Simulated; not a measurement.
Values are calculated unless marked as measured or tabulated.
Cm V, 92 electrons, occupied as [Rn] 5f6.

Level of theory: Dirac Kohn-Sham, PBE, spin-unpolarised, spherical densities, finite nucleus; open shells fill j = l - 1/2 first; Fermi nuclear charge, rms radius 5.8153 fm (a radial shooting solver on a logarithmic mesh with Libxc functionals).

Energy parts (eV):
| part | energy |
|---|---|
| total | -852715.59 |
| kinetic | 1068265.69 |
| electron-nucleus | -2219031.56 |
| Hartree | 312113.98 |
| exchange-correlation | -14063.70 |

Orbitals (lengths in bohr, moments of r in powers of bohr; r(90%) holds 90 % of the orbital's charge):
| orbital | occ. | eigenvalue (eV) | <r> | <1/r> | <r^2> | r(90%) | small-component weight |
|---|---|---|---|---|---|---|---|
| 1s1/2 | 2 | -128401.7 | 0.01281 | 132.4 | 0.0002319 | 0.0238 | 1.41e-01 |
| 2s1/2 | 2 | -24412.61 | 0.05290 | 33.81 | 0.003390 | 0.0840 | 3.34e-02 |
| 2p1/2 | 2 | -23606.94 | 0.04254 | 33.83 | 0.002309 | 0.0724 | 3.37e-02 |
| 2p3/2 | 4 | -18867.97 | 0.05333 | 23.94 | 0.003469 | 0.0868 | 2.79e-02 |
| 3s1/2 | 2 | -6279.519 | 0.1380 | 12.25 | 0.02196 | 0.204 | 1.16e-02 |
| 3p1/2 | 2 | -5905.275 | 0.1292 | 12.17 | 0.01961 | 0.196 | 1.15e-02 |
| 3p3/2 | 4 | -4801.216 | 0.1486 | 9.547 | 0.02568 | 0.223 | 9.85e-03 |
| 3d3/2 | 4 | -4205.977 | 0.1278 | 9.450 | 0.01916 | 0.199 | 9.74e-03 |
| 3d5/2 | 6 | -3987.506 | 0.1334 | 8.946 | 0.02076 | 0.206 | 9.33e-03 |
| 4s1/2 | 2 | -1671.906 | 0.2987 | 5.256 | 0.1009 | 0.428 | 4.27e-03 |
| 4p1/2 | 2 | -1499.625 | 0.2961 | 5.150 | 0.09998 | 0.429 | 4.17e-03 |
| 4p3/2 | 4 | -1205.585 | 0.3337 | 4.251 | 0.1265 | 0.482 | 3.52e-03 |
| 4d3/2 | 4 | -931.0676 | 0.3287 | 4.075 | 0.1244 | 0.486 | 3.30e-03 |
| 4d5/2 | 6 | -877.7780 | 0.3397 | 3.898 | 0.1327 | 0.502 | 3.15e-03 |
| 4f5/2 | 6 | -516.3790 | 0.3250 | 3.647 | 0.1232 | 0.501 | 2.81e-03 |
| 4f7/2 | 8 | -501.9899 | 0.3303 | 3.581 | 0.1271 | 0.509 | 2.75e-03 |
| 5s1/2 | 2 | -411.7884 | 0.6140 | 2.364 | 0.4216 | 0.866 | 1.43e-03 |
| 5p1/2 | 2 | -342.4484 | 0.6350 | 2.254 | 0.4528 | 0.903 | 1.33e-03 |
| 5p3/2 | 4 | -269.1699 | 0.7142 | 1.916 | 0.5724 | 1.01 | 1.10e-03 |
| 5d3/2 | 4 | -167.0331 | 0.7878 | 1.699 | 0.7043 | 1.14 | 8.97e-04 |
| 5d5/2 | 6 | -156.0428 | 0.8150 | 1.630 | 0.7537 | 1.18 | 8.46e-04 |
| 6s1/2 | 2 | -94.0163 | 1.327 | 1.012 | 1.962 | 1.88 | 3.65e-04 |
| 6p1/2 | 2 | -72.8298 | 1.457 | 0.9103 | 2.376 | 2.08 | 3.01e-04 |
| 6p3/2 | 4 | -59.8160 | 1.665 | 0.7759 | 3.096 | 2.37 | 2.32e-04 |
| 5f5/2 | 6 | -46.3053 | 1.140 | 1.151 | 1.549 | 1.79 | 4.51e-04 |
| 5f7/2 | 0 | -44.7864 | 1.166 | 1.124 | 1.622 | 1.83 | 4.33e-04 |

The highest occupied level is 5f5/2 at -46.305 eV. For comparison, the ionisation energy in NIST's Atomic Spectra Database is 51 eV (theoretical). In exact Kohn-Sham theory the highest level is minus the ionisation energy, but local and semilocal functionals leave it too shallow, through self-interaction and a potential that decays too fast; potentials with the right tail come closer. The electron density at the nucleus is 8.671e+06 e/bohr^3.

Beside tabulated values, note that spin-unpolarised runs miss the spin-polarisation part of the exchange energy of open shells.

Run time: the run behind this took 0.23 s on one thread (processor not recorded).
